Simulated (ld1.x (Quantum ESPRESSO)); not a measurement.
## H (Z = 1) ultrasoft: all-electron and pseudo phase curves

H, ultrasoft, made with ld1.x (Quantum ESPRESSO) 7.5 (PBEsol, non-relativistic). Core none, reference 1s1. Waves: 1s (bound): rcut 1.05, rcutus 1.15 bohr; 1s channel at 0.05 Ry: rcut 1.05, rcutus 1.15 bohr. Local part: all-electron potential smoothed inside 0.95 bohr (lloc = -2). Core correction: none. Augmentation charge: built from norm-conserving waves at rcut, not smoothed further.

The phase is arctan(r·u′/u) with u = r·R(r), unwrapped; energies in Ry, scanned from -2 to 5 Ry. A pole is an energy at which the radial function vanishes at the test radius. The pseudo phase is shifted by a multiple of π to meet the all-electron one at the reference energy, and phase errors are pseudo minus all-electron; the curves can meet again beyond the range given. Levels narrower than the energy grid can be missing from the lists of poles.

```tsv
channel	radius (bohr)	reference energy (Ry)	poles, all-electron	poles, pseudo	unbroken range about the reference energy with phases within 0.05 rad	phase error 1 Ry above the reference energy (rad)
s	1.25	-0.47	2.85	2.85	the whole range	+0.000
```

Phases in the s channel:

| E (Ry) | all-electron | pseudo |
| --- | --- | --- |
| -2.00 | 0.801 | 0.801 |
| -1.52 | 0.626 | 0.626 |
| -1.04 | 0.347 | 0.347 |
| -0.56 | -0.073 | -0.073 |
| -0.08 | -0.553 | -0.553 |
| 0.40 | -0.928 | -0.928 |
| 0.88 | -1.168 | -1.168 |
| 1.36 | -1.323 | -1.323 |
| 1.84 | -1.428 | -1.428 |
| 2.32 | -1.505 | -1.505 |
| 2.80 | -1.565 | -1.565 |
| 3.28 | -1.615 | -1.615 |
| 3.76 | -1.658 | -1.658 |
| 4.24 | -1.698 | -1.698 |
| 4.72 | -1.736 | -1.736 |

Time and hardware: the run behind this took 0.34 s of wall time on one thread (processor not recorded).
